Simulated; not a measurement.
Spin states of Na(OH), started from a rough parent molecule geometry. Each multiplicity (1, 3) was relaxed separately, from its own PBE0/def2-TZVP geometry; that of the singlet:

```xyz
3

Na    -1.0781    -0.7857    -0.8890
O      0.2192     0.1597     0.1807
H      0.8589     0.6259     0.7082
```

Charge 0. Energies are electronic, without zero-point terms. Runs at multiplicity 5 are not shown (unconverged, doubtful or too high), so this orders the listed states alone. The multiplicity alone is fixed; the spatial state is the one that the search reached.

### Question
What spin state does frozen-core CCSD(T)/def2-TZVP (unrestricted) prefer here?

### Answer
Singlet < triplet. The singlet lies lowest; the triplet follows 71.2 kcal/mol above it.

```tsv
state	ΔE (kcal/mol)	<S²> of the reference	point group	bonding	Hessian
singlet	0.0	0.00	C∞v	same bonds	minimum
triplet	71.2	2.01	Cs	same bonds	minimum
```

- singlet: distances Na1–O2 1.927 Å.
- triplet: distances Na1–O2 2.565 Å.

Frozen core orbitals: 2, fewer than the noble-gas cores hold.
